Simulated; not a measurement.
Results of a calculation; reference values are marked as such.
Mc, configuration [Rn] 5f14 6d10 7s2 7p3 (a chosen configuration; the ground configuration is not known). Level of theory: scalar-relativistic Kohn-Sham, PBEsol, spin-polarised, spherical densities, finite nucleus; open shells are filled with parallel spins first (spin-orbit coupling, left out, can overturn this in heavy ions); Fermi nuclear charge, rms radius 6.1 fm (estimated from 0.836 A^(1/3) + 0.57 fm) (a radial shooting solver on a logarithmic mesh with Libxc functionals).

Normalised radial functions P(r) = r R(r), r in bohr:

```
   r/bohr * 6p up, o 6d down, + 7s up (the largest magnitude, 1.09, reaches the edge; | marks zero, & curves that meet)
  0.00218                             o*+
 0.003524                             o*+
 0.005695                             o+*
 0.009277                             &   *
  0.01499                           + |o    *
  0.02423                          +  | o   *
  0.03916                            +| *  o
  0.06328                      *      |   + o
   0.1031                        *    |+o
   0.1666                      o +    |         *
   0.2692                          o  |* +
   0.4351             *               |   +       o
   0.7088                  +       o  |               *
    1.145      o                      |      +                   *
    1.851             o               |       *           +
    2.992                         o   |*         +
    4.873                             & +
    7.876                             &
```

6p up: eigenvalue -85.721 eV, 4 radial nodes at r = 0.0436, 0.123, 0.275, 0.585 bohr, <r> = 1.08 bohr, 90 % of the charge inside 1.53 bohr. 6d down: eigenvalue -21.337 eV, 3 radial nodes at r = 0.114, 0.289, 0.669 bohr, <r> = 1.46 bohr, 90 % of the charge inside 2.15 bohr. 7s up: eigenvalue -18.794 eV, 6 radial nodes at r = 0.00943, 0.0422, 0.111, 0.238, 0.480, 1.01 bohr, <r> = 2.07 bohr, 90 % of the charge inside 2.99 bohr.

The run behind this took 0.42 s of wall time on one thread (processor not recorded).
